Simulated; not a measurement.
Species: Cs2+. Configuration: [Kr] 4d10 5p5 4f2 (not the ground configuration). Method: scalar-relativistic Kohn-Sham, r2SCAN, spin-polarised, spherical densities, finite nucleus; open shells are filled with parallel spins first (spin-orbit coupling, left out, can overturn this in heavy ions); meta-GGA in the generalised Kohn-Sham scheme; Fermi nuclear charge, rms radius 4.8041 fm; computed with a radial shooting solver on a logarithmic mesh with Libxc functionals.

Normalised radial functions P(r) = r R(r), r in bohr:

```
   r/bohr * 4p up, o 4d down (the largest magnitude, 1.34, reaches the edge; | marks zero, & curves that meet)
 0.001402                             &
 0.001619                             &
 0.001885                             &
 0.002176                             &
 0.002513                             &
 0.002903                             &
 0.003352                             &
 0.003872                             &
 0.004471                             &
 0.005164                             o*
 0.005964                             o*
 0.006943                             o*
 0.008018                             o*
  0.00926                             o*
  0.01069                             o *
  0.01235                             o *
  0.01426                             o  *
  0.01647                             o  *
  0.01902                             o   *
  0.02197                             o    *
  0.02558                             |o    *
  0.02954                             |o     *
  0.03411                             |o      *
   0.0394                             | o      *
   0.0455                             | o       *
  0.05255                             |  o      *
  0.06068                             |   o     *
  0.07008                             |    o   *
  0.08094                             |     o *
  0.09422                             |    *  o
   0.1088                             | *       o
   0.1257                          *  |          o
   0.1451                      *      |            o
   0.1676                  *          |            o
   0.1936               *             |            o
   0.2236              *              |           o
   0.2582               *             |        o
   0.2982                    *        |   o
   0.3471                           o*|
   0.4009                     o       |      *
    0.463               o             |               *
   0.5347         o                   |                      *
   0.6175      o                      |                          *
   0.7131     o                       |                          *
   0.8236     o                       |                       *
   0.9512        o                    |                   *
    1.098            o                |             *
    1.279                 o           |        *
    1.477                     o       |    *
    1.706                        o    |  *
     1.97                          o  |*
    2.275                           o *
    2.627                            o*
    3.034                             &
    3.504                             &
    4.047                             &
    4.711                             &
    5.441                             &
    6.283                             &
    7.257                             &
    8.381                             &
```

4p up: eigenvalue -182.30 eV, 2 radial nodes at r = 0.115, 0.355 bohr, <r> = 0.741 bohr, 90 % of the charge inside 1.08 bohr. 4d down: eigenvalue -92.622 eV, 1 radial node at r = 0.334 bohr, <r> = 0.837 bohr, 90 % of the charge inside 1.26 bohr.

Cost: the calculation behind this took 0.22 s on one thread (processor not recorded).
